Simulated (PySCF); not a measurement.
Simulated Cl 2p region for B(NMe3)Cl3 (`CN(C)(C)->B(Cl)(Cl)Cl`), binding energy against the vacuum level.

Every computed line was given a Gaussian of 0.7 eV full width at half maximum and an area set by the number of equivalent atoms (split 2:1 within a doublet); the highest printed point is 100. The calculation used delta-SCF UKS SCAN, pcX-2 on the ionised atom, pcseg-1 elsewhere, spin-free X2C (PySCF).

binding energy (eV), intensity and a bar:
```
    204.3          0 
    204.4          1 
    204.5          3 #
    204.6          7 ##
    204.7         14 ####
    204.8         26 ########
    204.9         43 #############
    205.0         63 ###################
    205.1         82 #########################
    205.2         96 #############################
    205.3        100 ##############################
    205.4         93 ############################
    205.5         78 #######################
    205.6         58 #################
    205.7         38 ###########
    205.8         23 #######
    205.9         12 ####
    206.0          6 ##
    206.1          3 #
    206.2          3 #
    206.3          5 #
    206.4         10 ###
    206.5         17 #####
    206.6         26 ########
    206.7         36 ###########
    206.8         45 #############
    206.9         50 ###############
    207.0         49 ###############
    207.1         43 #############
    207.2         34 ##########
    207.3         24 #######
    207.4         15 #####
    207.5          9 ##
    207.6          4 #
    207.7          2 
    207.8          1 
    207.9          0
```

Task: Count the maxima, the lines and the sites behind this envelope.

Result: The curve has 2 maxima (at 205.3 and 206.9 eV). Under it lie 2 lines from 1 inequivalent chlorine site, drawn as a 2p3/2, 2p1/2 pair.

Task: Decompose the envelope and assign each component. Bonds: B1–N2, B1–Cl15, B1–Cl16, B1–Cl17, N2–C3, N2–C4, N2–C5. Hydrogens: H6, H7, H8 on C3; H9, H10, H11 on C4; H12, H13, H14 on C5.

Result: 
```json
{"position (eV)": "205.29", "relative area": "2.00", "line": "Cl 2p3/2", "atoms": "Cl15/Cl16/Cl17", "environment": "chlorine bonded to B"}
{"position (eV)": "206.94", "relative area": "1.00", "line": "Cl 2p1/2", "atoms": "Cl15/Cl16/Cl17", "environment": "chlorine bonded to B"}
```

Shake-up satellites, vibrational structure and lifetime widths aren't simulated. The first atom of each set that the bonding makes equivalent was ionised and stands for the set. The 2p values add to the ΔSCF energy of one spin-free hole a correction within the shell (spin–orbit coupling, ligand field). 2p1/2 minus 2p3/2 (ligand field included): Cl 1.65 eV. Isolated species at its PBE0-D3(BJ)/def2-SVP geometry, gas phase.

Time: 79 s; peak memory 0.89 GiB. Hardware: Arm Neoverse V1, one thread, shared host with 32 logical CPUs at a one-minute load of 21.
